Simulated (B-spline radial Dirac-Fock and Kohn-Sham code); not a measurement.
## Binding energies of Co⁵⁺

System: the Co⁵⁺ ion, configuration 1s2 2s2 2p6 3s2 3p6 3d4, inside a Watson sphere of charge -5 and radius 2 Å (a model of the Madelung potential; inside it an electron's potential energy is raised by 36.0 eV); nuclear rms radius 3.7875 fm (A = 59).

Method: multi-electron Dirac-Fock with separately optimised hole states, Breit and Lamb-shift corrections added in first order. Computed with a B-spline atomic structure program. Correlation energy is missing from these numbers. Energies are counted from the vacuum level.

All terms are in eV, carry their sign (relaxation lowers the binding energy) and add up to the binding energy; ⟨r⟩ is the mean radius of the orbital in the initial state.

| subshell | −ε (Koopmans) | relaxation | Breit | self-energy | vacuum polarisation | binding energy | ⟨r⟩ (bohr) |
| --- | --- | --- | --- | --- | --- | --- | --- |
| 1s | 7834.2 | -37.32 | -8.79 | -4.48 | 0.39 | 7784.0 | 0.056 |
| 2s | 1021.3 | -14.18 | -0.59 | -0.45 | 0.04 | 1006.2 | 0.254 |
| 2p1/2 | 888.7 | -15.86 | -1.02 | 0.06 | 0.00 | 871.9 | 0.222 |
| 2p3/2 | 873.7 | -15.64 | -0.65 | 0.03 | 0.00 | 857.4 | 0.225 |
| 3s | 174.5 | -2.40 | -0.07 | -0.07 | 0.01 | 172.0 | 0.750 |
| 3p1/2 | 131.0 | -2.34 | -0.12 | 0.01 | 0.00 | 128.6 | 0.773 |
| 3p3/2 | 128.9 | -2.28 | -0.06 | 0.00 | 0.00 | 126.5 | 0.780 |
| 3d | 65.96 | -2.10 | 0.01 | 0.01 | 0.00 | 63.88 | 0.826 |

For the deepest level, K (1s), the Breit terms make up -0.113 % of the binding energy, QED -0.053 % and orbital relaxation -0.479 %.

Spin-orbit splittings: 2p 14.48 eV, 3p 2.03 eV.
